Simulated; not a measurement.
Neutral flerovium, configuration [Rn] 5f14 6d9 7s2 7p2 7d1 (a chosen configuration; the ground configuration is not known). All-electron calculation, Dirac Kohn-Sham, PBE, spin-unpolarised, spherical densities, point nucleus; open shells are shared between the two j in proportion to 2j + 1. Program: a radial shooting solver on a logarithmic mesh with Libxc functionals.

Spin-orbit splittings of the eigenvalues, e(l+1/2) - e(l-1/2), with zeta = 2 splitting/(2l+1) and mean radii in bohr:

shell  occ.  splitting (eV)  zeta (eV)  <r> j=l-1/2  <r> j=l+1/2
2p        6           12110       8072      0.02983      0.04370
3p        6            2940       1960      0.09506       0.1198
3d       10           485.4      194.2       0.1020       0.1086
4p        6           842.6      561.7       0.2167       0.2616
4d       10           131.9      52.77       0.2528       0.2644
4f       14           39.03      11.15       0.2435       0.2489
5p        6           244.2      162.8       0.4431       0.5304
5d       10           33.76      13.51       0.5585       0.5838
5f       14           7.364      2.104       0.6666       0.6823
6p        6           53.36      35.57       0.9374        1.162
6d        9           4.534      1.813        1.456        1.556
7p        2           5.636      3.757        2.476        3.354
7d        1         0.05840    0.02336        8.424        8.926

Time and hardware: the calculation behind this needed 0.38 s of wall time on one thread (processor not recorded).
